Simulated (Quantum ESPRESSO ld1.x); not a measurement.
At23+, 62 electrons, occupied as [Kr] 4d10 4f12 5s2 5d2 (not the ground configuration).

Method: scalar-relativistic Kohn-Sham, LDA (Slater exchange, Perdew-Wang correlation), spin-polarised, spherical densities, point nucleus; open shells are filled with parallel spins first; computed with ld1.x of Quantum ESPRESSO 7.5.

Energy parts (eV):
| part | energy |
|---|---|
| total | -615719.1 |
| kinetic | 704572.1 |
| electron-nucleus | -1505374.5 |
| Hartree | 195276.1 |
| exchange-correlation | -10192.9 |

Orbitals (lengths in bohr, moments of r in powers of bohr; <r^-3> diverges for s and p1/2):
orbital  occ.  eigenvalue (eV)      <r^2>  <r^-3>
1s up       1       -96503.446  0.0003251       -
1s down     1       -96503.429  0.0003251       -
2s up       1       -18007.984   0.004909       -
2s down     1       -18007.324   0.004909       -
2p up       3       -15410.875   0.004237   34180
2p down     3       -15410.309   0.004237   34180
3s up       1        -4858.221    0.03147       -
3s down     1        -4855.812    0.03145       -
3p up       3        -4121.377    0.03288    8055
3p down     3        -4118.896    0.03286    8061
3d up       5        -3405.694    0.02723   955.1
3d down     5        -3403.559    0.02721   955.8
4s up       1        -1592.503     0.1456       -
4s down     1        -1588.789     0.1456       -
4p up       3        -1347.432     0.1658    2099
4p down     3        -1343.848     0.1659    2096
4d up       5        -1076.477     0.1797   226.6
4d down     5        -1072.848     0.1797   226.3
4f up       7         -782.129     0.1788   50.04
4f down     5         -778.186     0.1787   50.04
5s up       1         -709.351     0.5604       -
5s down     1         -704.399     0.5591       -
5d up       2         -521.183     0.7774   64.97
5d down     0         -515.859     0.7784   65.09

The highest occupied level is 5d up at -521.18 eV. The density falls to 0.001 e/bohr^3 at r = 1.72 bohr.

Time and hardware: the run behind this needed 0.79 s (wall time) on one thread (processor not recorded).
